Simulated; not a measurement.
Level of theory: the program with frozen-core CCSD(T)/cc-pVTZ // r2SCAN-D4/def2-TZVP. The geometry is that of the parent before the electron was removed.

Input:
```yaml
crystal:
  periodic: [false, false, false]
  atoms:
    - { symbol: O, position_ang: [-0.312747, 2.331503, -0.02223] }
    - { symbol: C, position_ang: [0.108354, 1.258829, -0.03145] }
    - { symbol: B, position_ang: [-0.746064, -0.893881, 0.068973] }
    - { symbol: B, position_ang: [0.564325, -0.121139, -0.037349] }
    - { symbol: H, position_ang: [-1.801199, -1.414342, 0.15271] }
    - { symbol: H, position_ang: [1.709508, -0.436834, -0.111694] }
basis:
  gaussian: { orbitals: cc-pVTZ }
correlation:
  method: ccsd_t
total_charge: 1
magnetization:
  spin_polarized: true
  initial_magnetization: 1
```

Output:

```
WARN dft: RAYON_NUM_THREADS=2 ignored (pool sized by the plan → 2); use --threads N
Functional definition: HF
869 factors; integrals over basis functions are off by at most 1.2e-3 eV
mean field evaluation 1: about -4428.9225 eV, gradient 3.4e1 eV
mean field evaluation 2: about -4428.9234 eV, gradient 3.4e1 eV
mean field evaluation 4: about -4434.0807 eV, gradient 4.4e0 eV
mean field evaluation 8: about -4434.2628 eV, gradient 2.6e-1 eV
mean field evaluation 16: about -4428.9257 eV, gradient 3.4e1 eV
mean field evaluation 32: about -4431.8069 eV, gradient 3.1e-1 eV
mean field evaluation 64: about -4431.7489 eV, gradient 8.9e-1 eV
mean field evaluation 96: about -4427.7051 eV, gradient 9.5e-4 eV
mean field -4434.26834611 eV, -162.9563560645 hartree, gradient 1.6e-6 eV, S^2 0.783580; 2 other end points of the search recorded, 0 dependent functions left out
determinant -4434.26834611 eV, -162.9563560645 hartree, with singles and doubles -4449.30669149 eV, -163.5090050640 hartree
determinant -4431.80935009 eV, -162.8659896275 hartree, with singles and doubles -4446.79843256 eV, -163.4168282485 hartree
4 core orbitals not correlated
reference -4434.26834611 eV, -162.9563560645 hartree; 9, 8 occupied and 135, 136 virtual orbitals, 869 factors
second order -14.29515906 eV of doubles, -0.00000000 eV of singles
cycle   1  -14.83626782 eV  change    -1.4e0 eV  update   2.5e-2
cycle   2  -14.88206483 eV  change   -4.6e-2 eV  update   5.5e-3
cycle   3  -14.87619386 eV  change    5.9e-3 eV  update   2.4e-3
cycle   4  -14.87957700 eV  change   -3.4e-3 eV  update   1.0e-3
cycle   5  -14.87988955 eV  change   -3.1e-4 eV  update   5.3e-4
cycle   6  -14.88006308 eV  change   -1.7e-4 eV  update   2.4e-4
cycle   7  -14.88023559 eV  change   -1.7e-4 eV  update   1.1e-4
cycle   8  -14.88030952 eV  change   -7.4e-5 eV  update   4.6e-5
cycle   9  -14.88029151 eV  change    1.8e-5 eV  update   2.3e-5
cycle  10  -14.88028917 eV  change    2.3e-6 eV  update   8.0e-6
perturbative correction -0.72205258 eV, -0.0265349430 hartree
Total energy: -4449.87068786 eV, -163.5297315482 hartree
```

Cost: around 100 core-seconds (rough).
